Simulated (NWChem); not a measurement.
```tsv
	SMILES	formula	geometry optimised at
A	[Cl][Sb]([Br])[Br]	SbBr2Cl	PBE0/def2-SVP
B	[I][SnH]([I])[I]	SnHI3	PBE-D3(BJ)/def2-SVP
C	[OH][Sr][Cl]	SrHOCl	PBE0/def2-SVP
D	[SiH3][GeH2][Cl]	GeSiH5Cl	PBE0/def2-SVP
```

Question: Rank by dipole moment, lowest first, as NWChem gives it at Hartree-Fock/def2-SVP; def2 core potentials past Kr. Flexible species stand in one conformer each, which need not be the lowest.

Answer: B (1.41 D), D (2.34 D), A (2.95 D), C (5.27 D)
